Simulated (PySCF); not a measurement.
# At⁷⁰⁺: ionisation energy

At⁷⁰⁺ [Ne] 3s2 3p3 [3p1/2^2 3p3/2^1, M_J = 3/2] → At⁷¹⁺ [Ne] 3s2 3p2 [3p1/2^2, M_J = 0], as a difference of total energies. Calculation: PySCF 2.14, in an uncontracted even-tempered set (17 s from 25 bohr⁻², ratio 2.4; 14 p from 33 bohr⁻², ratio 2.4; 4 d from 110 bohr⁻², ratio 2.6; 4 f from 170 bohr⁻², ratio 2.6); the two-component X2C-1e Hamiltonian. Correlated levels: 1s2 frozen; the 44 highest virtual spinors dropped. "Screened" scales the spin-orbit matrix elements by Boettger's factors to mimic the two-electron term; Breit and QED terms are absent.

```
                    method  ionisation energy (eV)
           GHF (spin-free)                  8701.1
          GMP2 (spin-free)                  8701.8
 GHF (screened spin-orbit)                  8481.9
GMP2 (screened spin-orbit)                  8482.6
```

Breit and QED terms and the two-electron picture change are absent.

The spin-free rows relax to the high-spin LS determinant and lack the spin-orbit shift.

The labels give the starting determinants; with spin-orbit coupling the two ends relaxed to ⟨J²⟩ = 3.75, ⟨L²⟩ = 2.66, ⟨S²⟩ = 1.50 and ⟨J²⟩ = 0.00, ⟨L²⟩ = 1.37, ⟨S²⟩ = 1.37.

For comparison: 8480 ± 60 eV (theoretical estimate listed by NIST; NIST Atomic Spectra Database, ionization energies).
